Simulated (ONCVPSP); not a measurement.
**lawrencium (Lr) ONCV: all-electron and pseudo phase curves**

ONCVPSP 4.0.1 input, shortened (lines: element, Z, core and valence counts, functional; n l f; lmax; l rc ep ncon nbas qcut; lloc lpopt rc5 dvloc0; l nproj debl; icmod fcfact rcfact), LDA (Perdew-Wang 92), scalar-relativistic:

```
  Lr 103.00   16    2  -001012      upf
    1    0    2.00
    2    0    2.00
    2    1    6.00
    3    0    2.00
    3    1    6.00
    3    2   10.00
    4    0    2.00
    4    1    6.00
    4    2   10.00
    4    3   14.00
    5    0    2.00
    5    1    6.00
    5    2   10.00
    5    3   14.00
    6    0    2.00
    6    1    6.00
    6    2    2.00
    7    0    1.00
    2
    0    3.05    0.00    4    7    1.80
    1    3.20    0.23    3    7    3.00
    2    2.50    0.00    4    8    3.80
    4    5    1.65    4.00
    0    2    1.10
    1    2    3.80
    2    2    1.00
    3    3.25    1.35
```

In the p channel the program set the typed energies aside and used 0.050, 3.850 Ha.

The phase is arctan(r·R′/R) of the radial function R(r), unwrapped; energies in Ha, scanned from -2 to 5 Ha. A pole is an energy at which the radial function vanishes at the test radius. The pseudo phase is shifted by a multiple of π to meet the all-electron one at the reference energy, and phase errors are pseudo minus all-electron; the curves can meet again beyond the range given. Levels narrower than the energy grid can be missing from the lists of poles.

Task: For each channel, where are the poles, and over which energies does the pseudopotential scatter like the atom?

Result:

```tsv
channel	radius (bohr)	reference energy (Ha)	poles, all-electron	poles, pseudo	unbroken range about the reference energy with phases within 0.05 rad	phase error 1 Ha above the reference energy (rad)
s	3.09	-0.20	0.60, 4.02	0.60, 3.63	below 3.8	+0.000
p	3.24	0.05	-1.06, 1.26, 4.60	0.98, 2.95, 4.57	-0.7 to 0.8	-0.070
d	2.54	-0.05	0.71, 4.86	0.71, 4.81	the whole range	+0.000
```

Note: no bound ghost flagged; GHOST(+) flagged for s at 1.20 eV, p at 80.6 eV.

Phases in the p channel:

| E (Ha) | all-electron | pseudo |
| --- | --- | --- |
| -1.98 | 1.367 | -1.763 |
| -1.80 | 1.351 | -1.775 |
| -1.62 | 1.329 | -1.789 |
| -1.44 | 1.294 | -1.806 |
| -1.26 | 1.207 | -1.827 |
| -1.08 | -1.470 | -1.853 |
| -0.90 | -1.804 | -1.889 |
| -0.72 | -1.887 | -1.939 |
| -0.54 | -1.976 | -2.016 |
| -0.36 | -2.115 | -2.147 |
| -0.18 | -2.390 | -2.412 |
| 0.00 | -3.022 | -3.025 |
| 0.18 | -3.846 | -3.858 |
| 0.36 | -4.264 | -4.293 |
| 0.54 | -4.452 | -4.491 |
| 0.72 | -4.556 | -4.603 |
| 0.90 | -4.623 | -4.681 |
| 1.08 | -4.672 | -4.745 |
| 1.26 | -4.713 | -4.809 |
| 1.44 | -4.750 | -4.886 |
| 1.62 | -4.788 | -5.002 |
| 1.80 | -4.832 | -5.238 |
| 1.98 | -4.889 | -5.942 |
| 2.16 | -4.976 | -7.043 |
| 2.34 | -5.147 | -7.451 |
| 2.52 | -5.624 | -7.613 |
| 2.70 | -6.789 | -7.709 |
| 2.88 | -7.372 | -7.801 |
| 3.06 | -7.566 | -8.101 |
| 3.24 | -7.657 | -10.693 |
| 3.42 | -7.712 | -10.839 |
| 3.60 | -7.748 | -10.888 |
| 3.78 | -7.776 | -10.917 |
| 3.96 | -7.797 | -10.939 |
| 4.14 | -7.816 | -10.957 |
| 4.32 | -7.832 | -10.973 |
| 4.50 | -7.846 | -10.989 |
| 4.68 | -7.860 | -11.005 |
| 4.86 | -7.874 | -11.024 |

The ONCVPSP run behind this needed 5 s of wall time on one thread (processor not recorded).
